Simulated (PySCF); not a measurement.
Structure problem from calculated spectra and properties.

Formula: C6H9FO.

| Property | Result |
| --- | --- |
| UV, first state | lowest singlet excitation: 6.15 eV (202 nm, f = 0.015) [TDDFT CAM-B3LYP/def2-SVPD] |
| 13C NMR | chemical shifts (computed TMS as zero) by class: 150.2 (1 C), 88.8 (1 C), 71.3 (1 C), 37.7 (1 C), 23.0 (1 C), 13.1 (1 C) ppm [GIAO PBE0/pcSseg-1] |
| UV, strongest line | among the 8 lowest singlet transitions: S2 at 6.68 eV (186 nm, f = 0.118) [TDDFT CAM-B3LYP/def2-SVPD] |
| Dipole | 1.43 D [CAM-B3LYP/def2-SVPD] |
| Rotational structure | rotational constants A, B, C: 3.640, 1.111, 0.912 GHz [GFN2-xTB] |
| Polarisability | 75.0 au [CAM-B3LYP/def2-SVPD] |

Electronic properties: PySCF, gas phase, density fitting. Levels stand in brackets. The structure is a single GFN2-xTB conformer in the gas phase; no vibrational or solvent corrections. NMR classes are plain means over equivalent atoms (diastereotopic ones count apart unless rotation or inversion swaps them), as if these changed places fast.

Question: Give a SMILES that accounts for the data.

Answer: Numbering: `[CH3:1][CH2:2][C@H:3]([OH:4])[C:5]1=[C:6]([F:7])[CH2:8]1`. Its formula, C6H9FO, gives 2 degrees of unsaturation: 1 ring and 1 π bond in the structure found. 6 carbons fall into 6 classes; from least to most shielded: vinylic C–F carbon [C6] (150.2 ppm), fully substituted alkene carbon [C5] (88.8 ppm), carbinol carbon (C–OH) [C3] (71.3 ppm), chain CH2 carbon [C2] (37.7 ppm), allylic carbon [C8] (23.0 ppm), methyl carbon [C1] (13.1 ppm). The optimised geometry has point group C1 and is an asymmetric top. Structure: `CC[C@H](O)C1=C(F)C1`. Computed isomers that give other values at the same levels: `C#CC[C@@H](CF)OC` (13C chemical shifts (computed TMS as zero) by class: 92.9 (1 C), 85.8 (1 C), 85.7 (1 C), 77.4 (1 C), 61.0 (1 C), 23.5 (1 C) ppm); `FC[C@@H]1CCC=CO1` (rotational constant A: 3.468 GHz; this holds for the one conformer computed); `C=CC(C)(C)C(=O)F` (13C chemical shifts (computed TMS as zero) by class: 174.4 (1 C), 149.1 (1 C), 122.9 (1 C), 47.2 (1 C), 24.8 (2 C) ppm). The assignments are read from this structure; whether some other isomer fits the data as well wasn't checked. The mirror image fits equally.

Shape of the structure used: `[CH3:1][CH2:2][C@H:3]([OH:4])[C:5]1=[C:6]([F:7])[CH2:8]1`: C1–C2–C3–O4 -60°, C2–C3–C5–C6 -64°, H–O4–C3–C2 -67°.

Wall-clock times with 17 atoms in the input: PBE0/pcSseg-1 NMR shielding (3 runs), 43 to 84 s each; TDDFT CAM-B3LYP/def2-SVPD, 1.7 min; TDDFT PBE0/def2-SVPD, 2.8 min. They ran on one thread of Arm Neoverse N1 or Intel Xeon at 2.5 GHz (where recorded). This isn't a like-for-like benchmark. Some hosts were shared with other jobs, which can slow a run.
